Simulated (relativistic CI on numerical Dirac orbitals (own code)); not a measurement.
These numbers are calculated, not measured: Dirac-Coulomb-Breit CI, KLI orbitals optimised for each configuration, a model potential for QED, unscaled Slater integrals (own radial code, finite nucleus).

The strongest absorption lines from the ground level of an ion, among the configurations computed and to levels below about 31500 eV (vacuum wavelength in Å, gf): 0.4942 (0.83), 0.4943 (1.4), 0.4944 (2), 0.5269 (0.66), 0.6590 (4.1), 0.6598 (1.3), 1.6522 (0.64), 1.6836 (0.64).

Task: Which ion is it?
A. No94+
B. No92+
C. Ds102+
D. Og110+

Result: A. No94+ has 8 electrons and the ground level 2s²2p⁴ ³P2; the strongest line goes to 2s²2p³3d ³D°3. The pattern of lines fixes the number of electrons, and along that sequence the line energies rise steadily with the charge (about as its square where n changes within one kind of shell, about linearly where n is kept but much faster in heavy ions where fine structure, which grows about as Z⁴, sets the gap, and irregularly where shells cross), which fixes Z. Configurations outside the model, such as inner-shell arrays, can give stronger lines. At this charge energies of transitions that change n are usually good to better than 1 %, and those within a shell (Δn = 0) to a few per cent.

LS names give the leading component of a level, which can be under half, so a name can repeat, a term be missing and a line seem to break the LS rules.

The calculation behind this took 0.59 s of wall time on one thread (processor not recorded).
